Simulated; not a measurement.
Results of a calculation; reference values are marked as such.
All-electron atom: Cs3.25+ in [Kr] 4d10 5s2 5p(up 2.5, down 1.25) (fractional occupations, a model configuration). Level of theory: scalar-relativistic Kohn-Sham, PBEsol, spin-polarised, spherical densities, point nucleus (a radial shooting solver on a logarithmic mesh with Libxc functionals).

Normalised radial functions P(r) = r R(r), r in bohr:

| r | 4d down | 5s up | 5p up |
|---|---|---|---|
| 0.002797 | 0.0001 | 0.0683 | 0.0034 |
| 0.00424 | 0.0002 | 0.0914 | 0.0070 |
| 0.006427 | 0.0007 | 0.1162 | 0.0143 |
| 0.00982 | 0.0022 | 0.1355 | 0.0288 |
| 0.01489 | 0.0068 | 0.1335 | 0.0550 |
| 0.02275 | 0.0205 | 0.0866 | 0.0986 |
| 0.03448 | 0.0570 | -0.0205 | 0.1546 |
| 0.05227 | 0.1438 | -0.1616 | 0.1955 |
| 0.07988 | 0.3180 | -0.2201 | 0.1521 |
| 0.1211 | 0.5538 | -0.0418 | -0.0347 |
| 0.1835 | 0.6688 | 0.2731 | -0.2602 |
| 0.2805 | 0.3154 | 0.2258 | -0.1907 |
| 0.4252 | -0.5302 | -0.3142 | 0.2514 |
| 0.6497 | -1.1831 | -0.4018 | 0.4032 |
| 0.9848 | -0.9853 | 0.3992 | -0.1998 |
| 1.493 | -0.4014 | 0.9227 | -0.8085 |
| 2.281 | -0.0694 | 0.5611 | -0.6761 |
| 3.458 | -0.0039 | 0.1170 | -0.2114 |
| 5.284 | 0.0000 | 0.0059 | -0.0192 |

4d down: eigenvalue -106.96 eV, 1 radial node at r = 0.333 bohr, <r> = 0.833 bohr, 90 % of the charge inside 1.26 bohr. 5s up: eigenvalue -57.538 eV, 4 radial nodes at r = 0.0323, 0.128, 0.340, 0.822 bohr, <r> = 1.66 bohr, 90 % of the charge inside 2.37 bohr. 5p up: eigenvalue -42.909 eV, 3 radial nodes at r = 0.114, 0.342, 0.885 bohr, <r> = 1.89 bohr, 90 % of the charge inside 2.73 bohr.

Timing: the run behind this took 0.22 s of wall time on one thread of Arm Neoverse V2. The host was shared, so the time is rough.
